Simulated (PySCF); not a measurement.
Magnetisability: CoH(PMe2H)(CO)3, C5H8CoO3P

Geometry:
```csv
atom,x (Å),y (Å),z (Å)
Co1,-0.447,-0.017,1.558
H2,-0.534,-0.012,2.987
P3,-0.265,-0.014,-0.615
C4,0.473,1.449,-1.415
C5,0.643,-1.387,-1.400
H6,-1.436,-0.088,-1.365
H7,-0.108,2.334,-1.158
H8,0.493,1.321,-2.498
H9,1.490,1.579,-1.041
H10,1.672,-1.382,-1.036
H11,0.180,-2.334,-1.121
H12,0.637,-1.277,-2.485
C13,1.327,0.020,1.717
O14,2.473,0.036,1.758
C15,-1.412,1.491,1.548
O16,-2.023,2.459,1.512
C17,-1.311,-1.586,1.549
O18,-1.853,-2.594,1.507
```

Method used: GIAO BP86/def2-SVP (def2-TZVP on Co) magnetisability, rotational g tensor and spin-rotation constants, non-relativistic, gas phase in PySCF 2.14.0. Geometry: GFN2-xTB.

(1) What are the magnetisability and the molar susceptibility?

(2) Split it along the inertial axes a, b, c into diamagnetic and paramagnetic parts about the centre of mass, with the quadrupole moment.

(3) And the rotational g tensor?

## Answers

(1) Isotropic -1783 × 10⁻³⁰ J/T², or -107.4 × 10⁻⁶ cm³/mol; principal values -1896, -1881, -1572 × 10⁻³⁰ J/T², anisotropy 316 × 10⁻³⁰ J/T² (root of half the summed squared differences of the principal values). The susceptibility is in cgs units.

(2) 
| axis | χ (10⁻⁶ cm³/mol) | diamagnetic (10⁻⁶ cm³/mol) | paramagnetic (10⁻⁶ cm³/mol) | summed x² of all electrons (Å²) | quadrupole Θ (D Å) |
| --- | --- | --- | --- | --- | --- |
| a | -103.2 | -1413.6 | 1310.4 | 217.4 | +5.40 |
| b | -114.1 | -1530.1 | 1416.0 | 189.9 | -3.81 |
| c | -104.8 | -1727.8 | 1623.0 | 143.3 | -1.59 |

Anisotropies 2χaa − χbb − χcc = +12.5 and 2χbb − χaa − χcc = -20.2 × 10⁻⁶ cm³/mol. Θ is traceless in Buckingham's convention.

(3) 
| axis | rotational constant (GHz) | g | nuclear part | electronic part |
| --- | --- | --- | --- | --- |
| a | 0.8843 | -0.0135 | 0.5309 | -0.5444 |
| b | 0.8289 | -0.0063 | 0.5451 | -0.5514 |
| c | 0.7263 | -0.0091 | 0.5446 | -0.5537 |

Asymmetric top; isotopes 12C, 59Co, 1H, 16O, 31P; no vibrational averaging.

Timing: the PySCF run behind this (18 atoms in its input) took 2.3 min of wall time on one thread of Arm Neoverse V1, with a peak memory of 1.3 GiB. The host was shared with other jobs, which can slow a run.
